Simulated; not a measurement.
Excited configurations of neutral radon: one electron is placed in a higher orbital outside [Hg] 6p5. The ground configuration is [Rn]. Calculated with a radial shooting solver on a logarithmic mesh with Libxc functionals: Dirac Kohn-Sham, PBE, spin-unpolarised, spherical densities, finite nucleus; open shells fill j = l - 1/2 first; Fermi nuclear charge, rms radius 5.6915 fm. Excitation = E - E(ground); binding = E(ion) - E, where the ion is the core of charge +1; n* = 1/sqrt(2 binding) in atomic units, and the quantum defect is n - n*.

outer orbital  excitation (eV)  binding (eV)     n*  quantum defect  eigenvalue (eV)  <r> (bohr)
5f5/2                    9.779         0.916  3.855           1.145           -0.431       17.13
6d3/2                    8.619         2.076  2.560           3.440           -0.621       7.242
6f5/2                   10.057         0.637  4.621           1.379           -0.366       28.82
7s1/2                    6.834         3.861  1.877           5.123           -2.092       5.740
7p1/2                    8.181         2.514  2.327           4.673           -1.297       7.740
7d3/2                    9.446         1.248  3.302           3.698           -0.668       14.67
7f5/2                   10.231         0.463  5.421           1.579           -0.288       43.05

The Delta-SCF ionisation energy is 10.694 eV (NIST Atomic Spectra Database: 10.749 eV, measured). Self-interaction in the functional shifts the binding energies and quantum defects, so they are the method's values and not measured ones. Spin polarisation and multiplet splitting are left out, so open shells lie too high by an amount that depends on their filling.

Beside tabulated values, note that spin-unpolarised runs miss the spin-polarisation part of the exchange energy of open shells.

Time and hardware: 9 timed runs behind this needed 0.13 to 0.24 s of wall time each (median 0.15 s), on one thread (processor not recorded).
